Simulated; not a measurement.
Values are calculated unless marked as measured or tabulated.
Am XXXI, configuration [Kr] 4d10 4f14 5s2 5p3 (the NIST ground configuration). Level of theory: scalar-relativistic Kohn-Sham, r2SCAN, spin-polarised, spherical densities, finite nucleus; open shells are filled with parallel spins first (spin-orbit coupling, left out, can overturn this in heavy ions); meta-GGA in the generalised Kohn-Sham scheme; Fermi nuclear charge, rms radius 5.9048 fm (a radial shooting solver on a logarithmic mesh with Libxc functionals).

Normalised radial functions P(r) = r R(r), r in bohr:

```
   r/bohr * 5s up (the largest magnitude, 1.63, reaches the edge; | marks zero)
 0.001021                             |  *
  0.00117                             |  *
 0.001329                             |   *
 0.001523                             |   *
 0.001731                             |   *
 0.001983                             |   *
 0.002254                             |    *
 0.002582                             |    *
 0.002935                             |    *
 0.003336                             |    *
 0.003821                             |    *
 0.004343                             |     *
 0.004976                             |     *
 0.005656                             |    *
 0.006479                             |    *
 0.007364                             |    *
 0.008437                             |   *
 0.009589                             |   *
  0.01099                             |  *
  0.01249                             | *
  0.01431                             *
  0.01626                            *|
  0.01848                          *  |
  0.02117                        *    |
  0.02406                       *     |
  0.02757                      *      |
  0.03133                     *       |
   0.0359                     *       |
   0.0408                     *       |
  0.04674                       *     |
  0.05312                          *  |
  0.06086                             *
  0.06917                             |   *
  0.07862                             |       *
  0.09007                             |          *
   0.1024                             |           *
   0.1173                             |         *
   0.1333                             |      *
   0.1527                             |*
   0.1736                       *     |
   0.1989                 *           |
    0.226             *               |
    0.259             *               |
   0.2943                  *          |
   0.3372                          *  |
   0.3832                             |      *
   0.4356                             |                *
    0.499                             |                       *
   0.5672                             |                          *
   0.6498                             |                        *
   0.7385                             |                   *
   0.8461                             |             *
   0.9616                             |       *
    1.102                             |   *
    1.252                             | *
    1.435                             |*
     1.63                             *
    1.868                             *
    2.123                             *
```

5s up: eigenvalue -1114.0 eV, 4 radial nodes at r = 0.0145, 0.0602, 0.156, 0.350 bohr, <r> = 0.585 bohr, 90 % of the charge inside 0.815 bohr.

The calculation behind this needed 0.26 s on one thread (processor not recorded).
